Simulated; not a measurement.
`FC(F)(F)COBCl` + `C[SeH]` → `C[Se]BCl` + `OCC(F)(F)F`  (ligand exchange at a B–O bond)

Program: an electronic-structure code. Geometries: PBE0-D4/def2-TZVP. ΔE: electronic, gas phase. CCSD(T)/CBS adds triple-zeta CCSD(T) − MP2 to the extrapolated MP2 energy (def2 sets, frozen cores). Functionals use def2-TZVPP. For Se outer-core shells are correlated without core-valence functions, which leaves a few kJ/mol of doubt a bond. Scalar relativity is left out up to krypton. Each species was taken in one conformer, which may not be the lowest.

| level | ΔE (eV) |
| --- | --- |
| ωB97X-V | 0.60 |
| r2SCAN0 | 0.54 |
| BHLYP | 0.67 |
| HF/CBS(def2) | 0.79 |

What does CCSD(T)/CBS give? (Best estimate.)

Computed: +0.51 eV. The listed levels differ from it by 0.09, 0.03, 0.16, 0.28 eV.

Largest T1 diagnostic among the species: 0.012.

From PBE to PBE0 (25 % exact exchange), in def2-TZVPP and without D4, ΔE moves by +0.04 eV. In def2-TZVPP, CCSD(T) changes the Hartree–Fock value by −0.21 eV (the triples alone add −0.04 eV) and MP2 changes it by −0.27 eV. At CCSD(T), def2-SVP lies +0.24 eV from the extrapolated value and def2-TZVPP +0.04 eV.

CCSD(T)/CBS has its own doubt, a few kJ/mol and more with outer-core shells, so smaller differences from it don't rank the levels.

Wall times of runs on species here: CCSD(T)/def2-TZVPP single point (4 runs), 17 s to 2.6 min each. They ran on 2 to 4 threads of AMD EPYC 9R45 or Arm Neoverse V1 (where recorded), plus one NVIDIA H100 GPU for one of the runs. Some shared hosts and GPUs; development build.
